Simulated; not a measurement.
Reactions of BH6NO2Si, SMILES `N[SiH](O)BO`.

Computed with an electronic-structure code on PBE0-D4/def2-TZVP structures; ΔE is electronic, products minus reactants. CCSD(T)/CBS is the MP2 limit (def2-TZVPP, def2-QZVPP) plus CCSD(T) − MP2 in def2-TZVPP, frozen cores. This one scheme is used for every species. DFT in def2-TZVPP. For Br, Sc outer-core shells are correlated without core-valence functions, which leaves a few kJ/mol of doubt a bond. Scalar relativity is left out up to krypton. One conformer a species, not always the lowest.

```csv
reaction,CCSD(T)/CBS(def2) (kJ/mol)
`N[SiH](O)BO` + `CCS[SiH3]` → `OBCS[SiH3]` + `C[SiH](N)O`,-84
`N[SiH](O)BO` + `N[Si@@H](Cl)[Si@@H](N)Cl` → `N[Si@H](Cl)[Si@@H](N)O` + `N[SiH](Cl)BO`,-3
`N[SiH](O)BO` + HBr → `N[SiH](O)Br` + `BO`,?
`N[SiH](O)BO` + `CO[Si](C)(N)F` → `C[Si](N)(F)BO` + `CO[SiH](N)O`,0
`N[SiH](O)BO` + `N[SiH](O)O` → `N[SiH](O)[Si](N)(O)O` + `BO`,-20
`N[SiH](O)BO` + `C[SiH]1SS1` → `OB[SiH]1SS1` + `C[SiH](N)O`,-19
`N[SiH](O)BO` + `BC[SiH2]O` → `BC[SiH2]BO` + `N[SiH](O)O`,?
`N[SiH](O)BO` + `[SiH3]S` → `N[SiH](O)S[SiH3]` + `BO`,-110
`N[SiH](O)BO` + `[CH3][AlH][S][SiH3]` → `N[SiH](O)S[SiH3]` + `[CH3][AlH][BH]O`,?
`N[SiH](O)BO` + `[OH][Sc]([Cl])[Cl]` → `N[SiH](Cl)BO` + `[OH][Sc]([OH])[Cl]`,27
```

(1) Fill in the missing values. (Estimate.)

Largest T1 diagnostic: 0.015, for `[OH][Sc]([OH])[Cl]`.

## Answers

(1) Computed: `N[SiH](O)BO` + HBr → `N[SiH](O)Br` + `BO`: -143.3 kJ/mol; `N[SiH](O)BO` + `BC[SiH2]O` → `BC[SiH2]BO` + `N[SiH](O)O`: -38.2 kJ/mol; `N[SiH](O)BO` + `[CH3][AlH][S][SiH3]` → `N[SiH](O)S[SiH3]` + `[CH3][AlH][BH]O`: +68.8 kJ/mol.

Wall-clock times of runs on species here (2 to 15 atoms): PBE0-D4/def2-TZVPP single point (25 runs), 0.5 to 14 s each on 2 to 4 threads, plus one NVIDIA H100 GPU for 5 of the runs; PBE0-D4/def2-TZVP vibrational analysis (16 runs), 3.5 s to 6.6 min each on 2 to 4 threads. They ran on various AMD EPYC, Arm Neoverse and Intel Xeon processors (where recorded). Some hosts and some GPUs were shared, so the times are rough. The program was a development build.
